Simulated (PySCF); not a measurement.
**Successive ionisation energies of polonium**

Calculated with PySCF 2.14, two-component X2C-1e (Gaussian nucleus, no Breit or QED terms), each ion in its own even-tempered basis; GMP2 freezes the deep shells of the larger ions and drops the highest virtual spinors; eV.

```
  ion      configuration  GHF (spin-free)  GHF (screened spin-orbit)  GMP2 (screened spin-orbit)          NIST            kind
Po⁵⁰⁺  [Ar] 3d10 4s2 4p4           2909.5                     2866.2                      2867.1      2873 ± 4     theoretical
Po⁵¹⁺  [Ar] 3d10 4s2 4p3           2993.8                     2931.5                      2932.4      2938 ± 4     theoretical
Po⁵²⁺  [Ar] 3d10 4s2 4p2           3055.1                     3183.5                      3185.1      3194 ± 4     theoretical
Po⁵³⁺  [Ar] 3d10 4s2 4p1           3122.9                     3260.9                      3261.6      3268 ± 5     theoretical
Po⁵⁴⁺      [Ar] 3d10 4s2           3429.5                     3428.8                      3431.7      3450 ± 5     theoretical
Po⁵⁵⁺      [Ar] 3d10 4s1           3503.7                     3502.9                      3504.2  3524.2 ± 2.5  semi-empirical
Po⁵⁶⁺          [Ar] 3d10           5838.6                     5787.9                      5789.3      5785 ± 5     theoretical
Po⁵⁷⁺           [Ar] 3d9           5981.1                     5932.8                      5934.3      5930 ± 6     theoretical
Po⁵⁸⁺           [Ar] 3d8           6135.0                     6086.7                      6087.8      6084 ± 6     theoretical
Po⁵⁹⁺           [Ar] 3d7           6290.5                     6250.8                      6251.0      6248 ± 7     theoretical
Po⁶⁰⁺           [Ar] 3d6           6437.1                     6407.2                      6406.9     6405 ± 10     theoretical
Po⁶¹⁺           [Ar] 3d5           6642.3                     6560.0                      6559.8     6557 ± 12     theoretical
```

Q: Where is the largest relative jump?

A: From Po⁵⁵⁺ to Po⁵⁶⁺: 3504.2 to 5789.3 eV, where the electron removed from [Ar] 3d10 comes from a deeper shell or subshell.
